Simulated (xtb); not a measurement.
phenol (C$_{6}$H$_{6}$O), singlet, at a GFN2-xTB geometry, atoms displaced at random by about 0.06 Å a coordinate; GFN2-xTB in xtb.

This input is right and runs as meant.

The xtb input:
```
$ xtb mol.xyz --gfn 2 --chrg 0 --uhf 0 --ohess --json

# file mol.xyz
13

O      2.17258947    -0.17123606    -0.34121468
C      0.88471465    -0.13858251    -0.08547960
C      0.01652585    -1.15140757    -0.56248678
C     -1.35595611    -0.93091055    -0.30757639
C     -1.74865106     0.11388863     0.38036028
C     -0.91482552     1.14332119     0.71718362
C      0.36609949     1.08032724     0.36964917
H      2.85092043     0.40369454     0.12370151
H      0.55448006    -2.04849629    -0.87659415
H     -1.89131611    -1.78214243    -0.66745294
H     -2.79633032     0.21202584     0.29040543
H     -1.33786035     2.06297851     1.04117427
H      1.02458153     1.91238364     0.75267322
```

It converges to -19.95415 Eh.

Edit:
```diff
-$ xtb mol.xyz --gfn 2 --chrg 0 --uhf 0 --ohess --json
+$ xtb mol.xyz --gfn 2 --chrg 0 --uhf 0 --ohess --gnf2 --json
```

Task: What does the program do after this edit?

Result: An option is misspelt. The program ignores the option; the run is otherwise unchanged.

Edit:
```diff
-$ xtb mol.xyz --gfn 2 --chrg 0 --uhf 0 --ohess --json
+$ xtb mol.xyz --gfn 3 --chrg 0 --uhf 0 --ohess --json
```

Task: What does the program do after this edit?

Result: --gfn 3 names no method. The program accepts it and gives the same energy as the correct input, -19.95415 Eh, so here the slip does no harm.

Edit:
```diff
-$ xtb mol.xyz --gfn 2 --chrg 0 --uhf 0 --ohess --json
+$ xtb mol.xyz --gfn 2 --chrg 0 --uhf 0 --ohess --iterations 3 --json
```

Task: Predict the outcome of the edited job.

Result: --iterations 3 is too few SCF cycles. The run doesn't converge: `-1- scf: Self consistent charge iterator did not converge`.
